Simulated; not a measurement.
All-electron atom: Ce V in [Kr] 4d9.75 5s2 5p6 4f0.25 (fractional occupations, a model configuration).

Calculated with a radial shooting solver on a logarithmic mesh with Libxc functionals: Dirac Kohn-Sham, OLYP, spin-unpolarised, spherical densities, point nucleus; open shells are shared between the two j in proportion to 2j + 1.

Energy parts (hartree):
| part | energy |
|---|---|
| total | -8864.7610 |
| kinetic | 9511.9065 |
| electron-nucleus | -21503.8084 |
| Hartree | 3339.0949 |
| exchange-correlation | -211.9540 |

Orbitals (lengths in bohr, moments of r in powers of bohr; r(max) is where P^2 peaks):
orbital	occ.	eigenvalue (hartree)	r(max)	<r^4>	<r^2>	small-component weight
1s1/2	2	-1480.212	0.01574	1.776e-06	0.0008209	4.61e-02
2s1/2	2	-238.5326	0.08922	0.0002922	0.01300	1.00e-02
2p1/2	2	-225.3122	0.06799	0.0001838	0.009535	1.00e-02
2p3/2	4	-208.9058	0.07324	0.0002292	0.01080	9.44e-03
3s1/2	2	-52.76170	0.2548	0.01189	0.08855	3.07e-03
3p1/2	2	-47.16844	0.2415	0.01107	0.08344	3.01e-03
3p3/2	4	-43.94009	0.2529	0.01307	0.09096	2.84e-03
3d3/2	4	-34.17736	0.2032	0.009989	0.07441	2.72e-03
3d5/2	6	-33.48299	0.2064	0.01052	0.07654	2.68e-03
4s1/2	2	-12.00395	0.5922	0.2992	0.4542	9.55e-04
4p1/2	2	-9.91874	0.6011	0.3486	0.4837	8.90e-04
4p3/2	4	-9.21611	0.6252	0.4084	0.5237	8.37e-04
4d3/2	3.9	-5.78702	0.6442	0.6105	0.6157	6.97e-04
4d5/2	5.85	-5.66214	0.6520	0.6415	0.6313	6.83e-04
4f5/2	0.107143	-1.77399	0.6807	2.789	1.128	3.97e-04
4f7/2	0.142857	-1.75922	0.6846	2.865	1.143	3.93e-04
5s1/2	2	-2.90943	1.343	8.005	2.367	2.33e-04
5p1/2	2	-2.29966	1.450	11.85	2.847	1.96e-04
5p3/2	4	-2.17959	1.507	13.83	3.076	1.83e-04

The highest occupied level is 4f7/2 at -47.871 eV. The density falls to 0.001 e/bohr^3 at r = 3.31 bohr.

Run time: the run behind this took 0.2 s of wall time on one thread (processor not recorded).
